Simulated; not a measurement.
PBE against PBE0 for Ge2H9Si2 (charge +1), multiplicity 1. Each level is taken at its own relaxed geometries (where no basis is named, def2-TZVP; DFT functionals carry a dispersion term only where D3 is named).

The structure compared is the lowest at PBE0 among those that both levels reach and that pass the checks made (modes over 15 cm⁻¹, clear bonding, no singlet with degenerate open orbitals and, where defined, T1 under 0.022 for singlets or 0.03 for open shells and <S²> within 0.1 of the pure value). Its geometry at PBE0:

```xyz
13

Si    -0.9023    -1.5384    -0.2771
Ge     1.3347    -0.8866    -0.8174
Ge     1.3344     1.1199     0.5958
Si    -1.6387     0.6420     0.1794
H     -0.9239    -2.3283     0.9760
H     -1.6775    -2.1496    -1.3794
H      2.4596    -1.7937    -0.3197
H      1.5297    -0.4046    -2.2554
H      1.6913     1.0139     2.0821
H      1.4906     2.5395     0.0445
H     -1.6722     1.5432    -0.9950
H     -0.3710     1.2653     0.9639
H     -2.6547     0.9776     1.2022
```
Charge +1, spin multiplicity 1.

| quantity | PBE | PBE0 | PBE − PBE0 |
|---|---|---|---|
| [SiH3][GeH+][GeH2][SiH3] (C1) above formed Ge–H (bonds: 1 Ge–Ge, 5 Ge–H, 1 Ge–Si, 5 H–Si, 1 Si–Si) (C1) (kcal/mol) | 6.6 | 7.5 | -0.9 |
| mean Ge–Ge bond (Å) | 2.471 | 2.454 | +0.017 |
| shortest Ge–H bond (Å) | 1.539 | 1.528 | +0.011 |
| longest Ge–H bond (Å) | 1.765 | 1.751 | +0.015 |
| mean Si–Ge bond (Å) | 2.404 | 2.392 | +0.012 |
| shortest Si–H bond (Å) | 1.490 | 1.480 | +0.010 |
| longest Si–H bond (Å) | 1.625 | 1.616 | +0.009 |
| mean Si–Si bond (Å) | 2.356 | 2.346 | +0.010 |
| highest mode (cm⁻¹) | 2215 | 2281 | -66 |
| harmonic zero-point energy (kcal/mol) | 44.74 | 46.43 | -1.69 |

From some starts the two end differently, for example:
- [SiH3][GeH2][SiH+][GeH3]: PBE gives formed Si–Si, Ge–H (bonds: 6 Ge–H, 3 Ge–Si, 4 H–Si, 1 Si–Si) (C1 minimum); PBE0 gives same bonds (C1 minimum, +19.1 kcal/mol above the structure compared).
- [SiH2+][GeH2][SiH2][GeH3]: PBE gives lost Si–Ge; formed Si–Si, Ge–H (bonds: 6 Ge–H, 2 Ge–Si, 4 H–Si, 1 Si–Si) (C1 minimum); PBE0 gives formed Si–H (bonds: 5 Ge–H, 3 Ge–Si, 5 H–Si) (C1 minimum, +6.6 kcal/mol above the structure compared).

Energy differences are electronic, without zero-point terms. The ab initio and DFT runs are restricted. Only some starts were tried; other isomers or loose complexes may lie lower. Modes are matched by rank, not by symmetry. 

PBE0 is itself an approximate functional, so these are differences between two approximations. Differences are taken before rounding.
Bonds are judged by distance (1.2 times the sum of covalent radii, 1.32 for bridging hydrogen, 1.5 where pieces are held stiffly; atoms across a flat four-ring of two O, N, S or halogen bridges, and doubly bridged s-block atoms, are not joined).
